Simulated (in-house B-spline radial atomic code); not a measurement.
Whole-atom quantities along the 26-electron series, configuration [Ar] 3d8. Breit and QED terms are first order and not part of the total energy; the density at the nucleus is averaged over the nuclear charge. Computed with a B-spline radial code for spherical atoms: Dirac-Hartree-Fock, average of the configuration, finite nuclei.

For ions that NIST doesn't list, the configuration is carried over from the isoelectronic series.

```csv
ion,Z,E/Z² (Eh),Σ<r²> (bohr²),n(0)/Z³ (bohr⁻³),Lamb diamagnetic shielding (ppm),repulsion over attraction,Breit energy (eV),vacuum polarisation (eV),Dirac less non-relativistic energy (Eh)
Db79+,105,-2.9837,0.27087,13.551,13909.2,0.043932,1451.27,-491.53,-4375.79
Sg80+,106,-2.998,0.26405,14.346,14180.8,0.043289,1503.64,-524.45,-4590.18
Bh81+,107,-3.0126,0.25744,15.199,14460.5,0.04265,1557.75,-559.74,-4814.26
Hs82+,108,-3.0276,0.25103,16.144,14749.2,0.042015,1613.7,-597.77,-5048.77
Mt83+,109,-3.0428,0.24483,17.015,15044.8,0.041388,1671.38,-637.77,-5292.64
Ds84+,110,-3.0583,0.23881,17.994,15350.6,0.040763,1731.08,-680.95,-5547.97
Rg85+,111,-3.0743,0.23297,19.132,15667.8,0.040139,1792.95,-727.85,-5815.77
Cn86+,112,-3.0907,0.22731,20.298,15995,0.039519,1856.91,-777.92,-6095.3
Fl88+,114,-3.1246,0.21648,22.914,16684.5,0.038286,1991.79,-889.83,-6693.75
Mc89+,115,-3.1422,0.21129,24.434,17049.4,0.037671,2063.01,-952.74,-7014.57
Lv90+,116,-3.1603,0.20625,25.992,17426.8,0.037061,2136.77,-1019.99,-7349.59
Ts91+,117,-3.1789,0.20136,27.728,17820,0.03645,2213.4,-1092.93,-7700.93
Og92+,118,-3.1981,0.1966,29.601,18228.9,0.03584,2292.98,-1171.69,-8068.91
```

(1) With what power of Z does the column «vacuum polarisation (eV)» change over this range?

## Answers

(1) A fit of the logarithm of its size against log Z from Z = 105 to 118 has slope 7.44.

Run times: 26 timed runs behind this needed 0.03 to 0.84 s of wall time each (median 0.23 s), on one thread (processor not recorded).
